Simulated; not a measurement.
A set of 12 reactions (group exchange), with CCSD(T)/CBS values in kJ/mol:

```tsv
reaction	ΔE
`CB(F)F` + `CCOCF` → `CCOB(F)F` + `CCF`	-122.1
`NC#C[SeH]` + `CO[SiH2]C` → `CO[SiH](C)[SeH]` + `C#CN`	-118.6
`O[CH2][SnH2][Cl]` + `NC(=O)S` → `[SH][SnH2][Cl]` + `NC(=O)CO`	-115.0
`C[SiH2][BH][ZnH]` + `CCCl` → `C[SiH2]BCl` + `C[CH2][ZnH]`	-138.6
`OC(S)[SiH2]F` + `C1=NCC1` → `F[SiH2]C1C=NC1` + `OCS`	-1.1
`O[Si](F)(F)F` + `N=C(O)CS` → `F[Si](F)(F)CS` + `N=C(O)O`	133.0
`CO[SiH2]SC` + `[SiH3]S` → `CS[SiH2][SiH2]S` + CH₃OH	94.8
`OBO[SiH2][SiH3]` + `[SbH3]` → `O[BH][SbH2]` + `O[SiH2][SiH3]`	137.2
`C=CC(C)(F)S` + `C=C` → `C=CC=C` + `CC(F)S`	-12.1
`C[SiH2][SiH](C)Cl` + `S=CS` → `C[SiH2]C(=S)S` + `C[SiH2]Cl`	-12.5
`CN[SiH2]NC` + `C=[CH][GaH2]` → `CN[SiH2][GaH2]` + `C=CNC`	88.9
`O/C=C(/Cl)[SeH]` + `CBCF` → `CBC[SeH]` + `O/C=C(/F)Cl`	-38.3
```

Gas-phase electronic energies from the program, PBE0-D4/def2-TZVP geometries. CCSD(T)/CBS adds triple-zeta CCSD(T) − MP2 to the extrapolated MP2 energy (def2 sets, frozen cores). This one scheme is used for every species. Double bonds are as drawn, so ΔE can hold a change between cis and trans. Functionals use def2-TZVPP. B3LYP here is the variant with VWN-RPA as its local correlation; programs differ in this. Elements past krypton have def2 core potentials. For Ga, Sb, Se, Sn outer-core shells are correlated without core-valence functions, which leaves a few kJ/mol of doubt a bond. Scalar relativity is left out up to krypton. Each species was taken in one conformer, which may not be the lowest. Close contacts that the SMILES don't draw, and that count in the energies: Se···B 2.35 Å in `CBC[SeH]`.

Q: Give the mean, mean absolute and largest difference (level minus CCSD(T)/CBS, kJ/mol) for: PBE-D4, r2SCAN-D4, PBE0-D4, ωB97X-V, B2PLYP, PBE, r2SCAN, B3LYP, CCSD(T)/def2-TZVPP, HF/def2-QZVPP, MP2/def2-QZVPP, SCS-MP2/def2-QZVPP, HF/CBS(def2), MP2/CBS(def2). (An estimate is asked.)

A: the program gave:
```csv
level,mean,mean absolute,largest
PBE-D4,-4.8,13.6,-35.0
r2SCAN-D4,-2.1,7.1,-19.7
PBE0-D4,-4.0,9.0,-26.4
ωB97X-V,1.0,5.6,-14.4
B2PLYP,1.2,5.3,13.2
PBE,-4.4,14.0,-36.8
r2SCAN,-2.1,7.1,-20.2
B3LYP,1.1,8.6,-18.4
CCSD(T)/def2-TZVPP,1.1,2.7,9.1
HF/def2-QZVPP,6.1,13.1,38.2
MP2/def2-QZVPP,-0.5,4.0,-11.3
SCS-MP2/def2-QZVPP,1.9,4.8,13.2
HF/CBS(def2),6.1,13.2,38.5
MP2/CBS(def2),-1.1,3.9,-10.5
```

The largest T1 diagnostic in the set is 0.018, for `S=CS` (customary mark 0.02).

CCSD(T)/CBS is a level of theory with its own doubt, and the functionals carry their triple-zeta basis error, so these figures describe this set and don't rank the functionals.

Wall-clock times of runs on species here (4 to 15 atoms): PBE-D4/def2-TZVPP single point (48 runs), 0.4 to 10 s each on 2 to 4 threads, plus one NVIDIA H100 GPU for 4 of the runs; wB97X-V/def2-TZVPP single point (48 runs), 1.1 to 23 s each on 2 to 4 threads, plus one NVIDIA H100 GPU for 4 of the runs; PBE0-D4/def2-TZVP relaxation (48 runs), 1.9 s to 2.5 min each on 2 to 4 threads, plus one NVIDIA H100 GPU for 5 of the runs; PBE0-D4/def2-TZVP vibrational analysis (35 runs), 3.5 s to 4.3 min each on 2 to 4 threads, plus one NVIDIA H100 GPU for 2 of the runs. They ran on various AMD EPYC, Arm Neoverse and Intel Xeon processors (where recorded). Some hosts and some GPUs were shared with other jobs. The program was a development build.
